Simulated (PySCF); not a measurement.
A series of related compounds: SMILES [CH3][Al]([CH3])[CH3], C3H9Al; `C#[C][Al]([C]#C)[C]#C`, C6H3Al; Al(SMe)3 (C[S][Al]([S]C)[S]C, C3H9AlS3); `O=C=[N][Al]([N]=C=O)[N]=C=O`, C3AlN3O3; `C=[CH][Al]([CH]=C)[CH]=C`, C6H9Al; SMILES C[O][Al]([O]C)[O]C, C3H9AlO3; Al(SiH3)3 ([SiH3][Al]([SiH3])[SiH3], AlH9Si3).

[PySCF 2.14.0 with density-fitted response routines: PBE0-D3(BJ)/def2-SVP geometry; shielding tensors at B3LYP/pcSseg-1 (pcSseg-2 on Al) (GIAO); no solvent model; one computed conformer; one averaged value for each set of equivalent atoms; relativity neglected]

δ = σ(ref) − σ, references computed at the same level: 27Al (σ = 571.15 ppm) vs [Al(H2O)6]3+.

How does the 27Al shift change along the series?

Results:


| compound | change | δ (ppm) | HOMO–LUMO gap (eV) |
| --- | --- | --- | --- |
| AlMe3 | base | 342.1 | 6.70 |
| Al(CCH)3 | ligand (all three): Me to CCH | 162.9 | 5.56 |
| Al(SMe)3 | ligand (all three): Me to SMe | 257.1 | 6.30 |
| Al(NCO)3 | ligand (all three): Me to NCO | 75.1 | 6.76 |
| Al(vinyl)3 | ligand (all three): Me to vinyl | 245.8 | 5.77 |
| Al(OMe)3 | ligand (all three): Me to OMe | 89.9 | 7.29 |
| Al(SiH3)3 | ligand (all three): Me to SiH3 | 474.4 | 4.39 |

Run times: 7 timed runs behind this (B3LYP/pcSseg-1 Al:pcSseg-2 NMR shielding; inputs of 10 to 16 atoms) took 7.8 to 29 s of wall time each (median 16 s), on one thread of Arm Neoverse V1 or Arm Neoverse V2. The hosts were shared with other jobs.
